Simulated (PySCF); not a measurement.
An unknown is described by computed data only.

Elements present: C, H and O. Monoisotopic mass: 138.0317 u.

- Rotational structure: rotational constants A, B, C: 2.706, 0.948, 0.702 GHz [PBE0-D3(BJ)/def2-SVP]
- Polarisability: 93.0 au [wB97X-D/def2-SVPD]
- NMR, other nuclei: isotropic shieldings of nuclei other than C and H, by class: -74 (1 O), 136 (1 O), 217 (1 O) ppm [GIAO CAM-B3LYP/pcSseg-1]
- 13C NMR: chemical shifts (computed TMS as zero) by class: 173.0 (1 C), 166.7 (1 C), 139.1 (1 C), 137.7 (1 C), 130.4 (1 C), 128.8 (1 C), 122.7 (1 C) ppm [GIAO CAM-B3LYP/pcSseg-1]
- Couplings: largest of the computed one-bond spin–spin couplings (means over like bonds): 13C–1H +174.7, 13C–1H +169.2, 13C–1H +168.1, 13C–1H +167.1, 17O–1H -78.7, 17O–1H -77.5 Hz [B3LYP/pcJ-1, spin–dipole term left out]
- Valence photoelectron: vertical ionisation energy: 8.82 eV [ΔSCF wB97X-D/def2-SVPD]

Gas-phase values; electronic properties from PySCF, density fitting. Levels stand in brackets. The structure is a single PBE0-D3(BJ)/def2-SVP conformer in the gas phase; no vibrational or solvent corrections. NMR values are class means; diastereotopic atoms form classes of their own.

Task: Which formula fits the mass and the elements?

Result: C7H6O3 (calculated 138.0317). No other formula that holds each of these elements comes within 0.0003 u with a fitting electron parity and a possible valence count.

Task: Give a SMILES that accounts for the data.

Result: Numbering: `[O:1]=[C:2]([OH:3])[c:4]1[cH:5][cH:6][cH:7][c:8]([OH:9])[cH:10]1`. Its formula, C7H6O3, gives 5 degrees of unsaturation: 1 ring and 4 π bonds in the structure found (Kekulé form). 7 carbons fall into 7 classes; from least to most shielded: carboxylic acid carbon [C2] (173.0 ppm), aromatic carbon bearing oxygen [C8] (166.7 ppm), aromatic CH carbon [C6] (139.1 ppm), substituted aromatic carbon [C4] (137.7 ppm), aromatic CH carbon [C5] (130.4 ppm), aromatic CH carbon [C7] (128.8 ppm), aromatic CH carbon [C10] (122.7 ppm). The other shieldings belong to: -74 ppm, acid carbonyl oxygen [O1]; 136 ppm, acid hydroxyl oxygen [O3]; 217 ppm, phenol-type oxygen [O9]. The couplings run between: +174.7 Hz, aromatic CH carbon [C5] and its hydrogen; +169.2 Hz, aromatic CH carbon [C7] and its hydrogen; +168.1 Hz, aromatic CH carbon [C6] and its hydrogen; +167.1 Hz, aromatic CH carbon [C10] and its hydrogen; -78.7 Hz, phenol-type oxygen [O9] and its hydrogen; -77.5 Hz, acid hydroxyl oxygen [O3] and its hydrogen. The first electron is taken from the HOMO, whose largest Löwdin shares are 0.20 on an aromatic CH carbon, 0.19 on the phenol-type oxygen, 0.17 on the aromatic carbon bearing oxygen and 0.12 on an aromatic CH carbon. The optimised geometry has point group Cs and is an asymmetric top. Structure: 3-hydroxybenzoic acid, `O=C(O)c1cccc(O)c1`. Computed isomers that give other values at the same levels: `O=COc1ccc(O)cc1` (rotational constant A: 4.012 GHz; this holds for the one conformer computed); `COC1=CC(=O)C=CC1=O` (vertical ionisation energy: 9.34 eV). The assignments are read from this structure; whether some other isomer fits the data as well wasn't checked.

Conformer computed: `[O:1]=[C:2]([OH:3])[c:4]1[cH:5][cH:6][cH:7][c:8]([OH:9])[cH:10]1`: O1–C2–C4–C5 -179°, H–O3–C2–O1 0°, H–O9–C8–C7 180°.

Wall time of the runs with 16 atoms in the input: CAM-B3LYP/pcSseg-1 NMR shielding, 46 s; B3LYP/pcJ-1 indirect spin-spin coupling, 68 s; PBE0-D3(BJ)/def2-SVP geometry optimisation (2 runs), 2.5 to 3.4 min each; TDDFT wB97X-D/def2-SVPD (2 runs), 3.5 to 6.5 min each. They ran on one thread of Arm Neoverse V1 (where recorded). This isn't a like-for-like benchmark. Some hosts were shared with other jobs, which can slow a run.
